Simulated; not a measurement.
Values are calculated unless marked as measured or tabulated.
Task: Ionisation of neutral plutonium, [Rn] 5f6 7s2, to Pu+, [Rn] 5f6 7s1, under several functionals. Dirac Kohn-Sham, spin-unpolarised, spherical densities, finite nucleus; open shells are shared between the two j in proportion to 2j + 1; a radial shooting solver on a logarithmic mesh with Libxc functionals. The NIST Atomic Spectra Database gives 6.026 eV (measured). Rank these functionals by the error of their Delta-SCF ionisation energy: revPBE; XLYP; SOGGA; HCTH/407; PW91; LDA (Slater exchange, VWN5 correlation); Wu-Cohen GGA.

Result: From best to worst: revPBE 6.244 eV (+0.219); SOGGA 6.252 eV (+0.226); HCTH/407 6.276 eV (+0.250); XLYP 6.320 eV (+0.294); Wu-Cohen GGA 6.353 eV (+0.327); PW91 6.381 eV (+0.356); LDA (Slater exchange, VWN5 correlation) 6.576 eV (+0.551). Spin polarisation and multiplet splitting are left out, so open shells lie too high by an amount that depends on their filling. Sharing an open shell by 2j + 1 raises it above the true ground level by a part of the spin-orbit splitting, which enters the differences from NIST.

Beside tabulated values, note that spin-unpolarised runs miss the spin-polarisation part of the exchange energy of open shells.

Timing: 14 timed runs behind this took 0.18 to 0.2 s of wall time each (median 0.19 s), on one thread (processor not recorded).
